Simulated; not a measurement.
Reactions of `OC(O)(O)[SiH3]`.

Gas-phase electronic energies from the program, PBE0-D4/def2-TZVP geometries. CCSD(T)/CBS is the MP2 limit (def2-TZVPP, def2-QZVPP) plus CCSD(T) − MP2 in def2-TZVPP, frozen cores. This one scheme is used for every species. One conformer a species, not always the lowest.

(1) Order these by ΔE at CCSD(T)/CBS, lowest first. (Estimate.)
A. `OC(O)(O)[SiH3]` + `CC[Si]O` → `CC[Si]O[SiH3]` + `OC(O)O`
B. `OC(O)(O)[SiH3]` + `CN[SiH3]` → `CN[SiH2][SiH3]` + `OC(O)O`
C. `OC(O)(O)[SiH3]` + `[OH][Al]([Cl])[Cl]` → `[SiH3][O][Al]([Cl])[Cl]` + `OC(O)O`
D. `OC(O)(O)[SiH3]` + `[CH3][AlH][SH]` → `[CH3][AlH][S][SiH3]` + `OC(O)O`
E. `OC(O)(O)[SiH3]` + `[SiH3]OBCl` → `[SiH3]BCl` + `OC(O)(O)O[SiH3]`
F. `OC(O)(O)[SiH3]` + `FC1=C[SiH2]1` → `[SiH3]C1=C[SiH2]1` + `OC(O)(O)F`
G. `OC(O)(O)[SiH3]` → `OC(O)O` + `[SiH2]`
H. `OC(O)(O)[SiH3]` + H–F → `OC(O)(F)[SiH3]` + H₂O

Largest T1 diagnostic: 0.014, for `[SiH2]`.

Results:

(1) C (-140.0 kJ/mol), A (-126.1 kJ/mol), F (-114.9 kJ/mol), D (-94.3 kJ/mol), B (-29.1 kJ/mol), H (-0.1 kJ/mol), E (+151.8 kJ/mol), G (+203.2 kJ/mol).

Wall times of runs on species here: PBE0-D4/def2-TZVP vibrational analysis (16 runs), 0.8 s to 3.2 min each. They ran on 2 to 4 threads of various AMD EPYC, Arm Neoverse and Intel Xeon processors (where recorded), plus one NVIDIA H100 GPU for one of the runs. Some shared hosts and GPUs; development build.
